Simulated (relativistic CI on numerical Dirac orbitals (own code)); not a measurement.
What each ingredient does to the levels of Mt50+

Base calculation: Dirac-Coulomb-Breit CI, separate exchange-only KLI orbitals for each configuration, a model potential for QED, unscaled Slater integrals.

Configuration list (outside the closed core [Ar] 3d10): 4s2 4p6 4d10 4f13, 4s2 4p6 4d9 4f14, 4s2 4p6 4d10 4f12 5s, 4s2 4p6 4d10 4f11 5s2, 4s2 4p6 4d10 4f12 5p, 4s2 4p5 4d10 4f14, 4s2 4p6 4d10 4f11 5s 5p, 4s2 4p6 4d9 4f13 5s, 4s2 4p6 4d10 4f12 5d, 4s2 4p6 4d9 4f12 5s2, 4s2 4p6 4d10 4f11 5s 5d, 4s2 4p6 4d10 4f11 5p2, 4s2 4p6 4d8 4f14 5s, 4s 4p6 4d10 4f14, 4s2 4p6 4d10 4f12 5f, 4s2 4p6 4d9 4f13 5p, 4s2 4p6 4d9 4f12 5s 5p, 4s2 4p6 4d10 4f11 5p 5d, 4s2 4p6 4d8 4f14 5p, 4s2 4p6 4d10 4f12 6s, 4s2 4p6 4d10 4f12 5g, 4s2 4p6 4d8 4f13 5s2, 4s2 4p6 4d9 4f12 5p2, 4s2 4p6 4d10 4f11 5d2, 4s2 4p6 4d9 4f13 5d, 4s2 4p5 4d10 4f12 5s2, 4s2 4p6 4d10 4f12 6p, 4s2 4p6 4d8 4f14 5d, 4s2 4p5 4d9 4f14 5s, 4s2 4p5 4d10 4f13 5s, 4s2 4p6 4d10 4f12 6d, 4s2 4p6 4d10 4f12 7s, 4s2 4p6 4d9 4f13 6s, 4p6 4d10 4f14 5s. Levels of other configurations are missing.

Variants: (1) configuration mixing switched off. Shifts of the energy above 4s2 4p6 4d10 4f13 2F°_7/2, in eV, for the lowest level and the first level of each name with at least 55 % of one term (blank where a level changes its place among those of its configuration and J or its character, or is not in the variant):

```tsv
Level	Base	Δ(1)
4s2 4p6 4d10 4f13 2F°_7/2	0.000	0.000
4s2 4p6 4d10 4f13 2F°_5/2	32.572	-0.017
4s2 4p6 4d10 4f12 5s 4H_13/2	391.932	+0.182
4s2 4p6 4d10 4f12 5s 2H_11/2	394.072	+0.276
4s2 4p6 4d10 4f12 5s 4F_9/2	394.268	+0.420
4s2 4p6 4d10 4f12 5s 4H_11/2	424.469	+0.160
4s2 4p6 4d10 4f12 5s 4H_9/2	424.493	+0.292
4s2 4p6 4d10 4f12 5s 4F_7/2	426.618	+0.438
4s2 4p6 4d10 4f12 5s 4F_5/2	428.073	+0.455
4s2 4p6 4d10 4f12 5s 4P_5/2	434.660	+0.601
4s2 4p6 4d10 4f12 5s 2I_13/2	436.327	+0.213
4s2 4p6 4d10 4f12 5s 2I_11/2	436.504	+0.350
4s2 4p6 4d10 4f12 5s 4P_3/2	439.262	+0.734
4s2 4p6 4d10 4f12 5s 2P_1/2	440.746	+0.722
```

At this charge energies of transitions that change n are usually good to better than 1 %, and those within a shell (Δn = 0) to a few per cent.

Ionisation energy from the two ground configurations alone: base 2817.09 eV.

LS names give the leading component of a level, which can be under half, so a name can repeat, a term be missing and a line seem to break the LS rules.

Of two timed runs behind this, the shorter took 16 s of wall time and the longer 17 s, on one thread (processor not recorded).
